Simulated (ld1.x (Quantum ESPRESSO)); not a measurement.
## radon (Rn), TM: configuration errors across variants

ld1.x (Quantum ESPRESSO) 7.5 input, shortened:

```
&input
   title='Rn', zed=86., rel=2, dft='PBE', iswitch=3,
   config='[Xe] 4f14 5d10 6s2 6p4.5 6d-2', rel_dist='average'
 /
 &inputp
   pseudotype=2, tm=.true., lloc=2,
   nlcc=.true.
 /
3
6S  1  0   2.00   0.00  1.40  1.40  0.0
6P  2  1   4.50   0.00  1.80  1.80  0.0
6D  3  2  -2.00  -0.05  2.00  2.00  0.0
 &test
   configts(1)='6s2 6p4.5'
 /
```

Open shells are filled in proportion to 2j + 1 (rel_dist='average').

All-electron excitation energies from the reference (eV): (1) 6s2 6p6 -21.204; (2) 6s2 6p5 -9.197; (3) 6s2 6p4 11.455; (4) 6s2 6p2 81.386; (5) 6s1 6p6 5.342; (6) 6s2 6p5.5 -16.229; (7) 6s2 6p3 41.459.

The default core radius of the base comes out at 1.49 bohr.

A true bound ghost makes a file unfit for plane-wave use even where its test errors are small: the radial tests pick states by their node count and pass the ghost by.

Errors AE − PS in meV (a dash: test not solved or not reliable):

```tsv
change	(1)	(2)	(3)	(4)	(5)	(6)	(7)	bound ghosts
base	-22	-3.5	-4.5	-172	-24	-12	-51	s, p3/2, p1/2
core correction none	-16	-2.5	-3.0	-78	+8.4	-8.5	-29	s, p3/2, p1/2
core correction a·sin(br)/r model core inside 0.62 bohr	-22	-3.5	-4.5	-171	-25	-12	-51	s, p3/2, p1/2
core correction a·sin(br)/r model core inside 0.72 bohr	-22	-3.5	-4.5	-171	-25	-12	-51	s, p3/2, p1/2
core correction a·sin(br)/r model core inside 0.90 bohr	-22	-3.5	-4.5	-171	-25	-12	-51	s, p3/2, p1/2
core correction a·sin(br)/r model core inside 1.08 bohr	-22	-3.5	-4.5	-171	-24	-12	-51	s, p3/2, p1/2
core correction a·sin(br)/r model core inside 1.38 bohr	-22	-3.5	-4.5	-172	-24	-12	-51	s, p3/2, p1/2
core correction a·sin(br)/r model core inside 1.50 bohr	-22	-3.5	-4.5	-173	-24	-12	-51	s, p3/2, p1/2
core correction a·sin(br)/r model core inside 1.64 bohr	-23	-3.6	-4.6	-178	-22	-12	-53	s, p3/2, p1/2
```

(1) Give the same row for: core correction a·sin(br)/r model core inside 1.16 bohr.

Answers

(1) -22, -3.5, -4.5, -171, -24, -12, -51; bound ghosts: s, p3/2, p1/2.

Run times: 10 timed runs behind this needed 2.2 to 3.2 s of wall time each (median 2.3 s), on one thread (processor not recorded).
